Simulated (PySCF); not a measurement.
Bonds: Ga1-N4 2.045 Å, Ga1-N10 2.047 Å, N4-C5 1.215 Å, N4-Ga7 2.046 Å, C5-S6 1.564 Å, Ga7-N10 2.045 Å, N10-C11 1.215 Å, C11-S12 1.565 Å. Ga1 carries H2, H3; Ga7 carries H8, H9.

Geometry: PBE0-D3(BJ)/def2-SVP; GIAO shifts from PySCF 2.14.0 with density-fitted response routines, gas phase, non-relativistic, averaged over equivalent atoms.

At PBE0/pcSseg-1 (pcSseg-2 on Ga) (262 basis functions, 61 s wall time on 1 thread of an Intel Xeon 6975P-C, shared host):
| atoms | δ (ppm) |
| --- | --- |
| Ga1/Ga7 | 295.0 |
| H2/H3/H8/H9 | 5.08 |
| N4/N10 | 134.4 |
| C5/C11 | 170.4 |
| S6/S12 | -185.0 |

Scale: ⁷¹Ga (1817.03 ppm) vs [Ga(H2O)6]3+; ¹H (31.27 ppm), ¹³C (184.41 ppm) against TMS; ¹⁵N (265.67 ppm) vs NH3; ³³S (495.66 ppm) against CS2 (reference shieldings calculated alike).

What do these become at PBE/pcSseg-1 (pcSseg-2 on Ga)?

Answers


```tsv
atoms	δ at PBE/pcSseg-1 (pcSseg-2 on Ga)	change
Ga1/Ga7	291.6	-3.4
H2/H3/H8/H9	5.30	+0.22
N4/N10	138.0	+3.6
C5/C11	160.5	-9.9
S6/S12	-176.5	+8.5
```

Referencing at the same level of theory: [Ga(H2O)6]3+ for ⁷¹Ga (σ = 1747.17 ppm); ¹H (σ = 31.20 ppm) and ¹³C (σ = 180.03 ppm) against TMS; ¹⁵N (σ = 265.06 ppm) vs NH3; ³³S (σ = 490.84 ppm) vs CS2.

The largest change is at C5/C11 (carbon bonded to N, S). Cost: 262 basis functions, 54 s wall time on 1 thread of an Intel Xeon 6975P-C, shared host.

Relativistic effects, spin–orbit coupling among them, are left out; they matter for Ga and for the light atoms bonded to it. Experimental scales use liquid or dissolved standards, which lie at an offset from isolated NH3 (liquid NH3: subtract about 20 ppm).
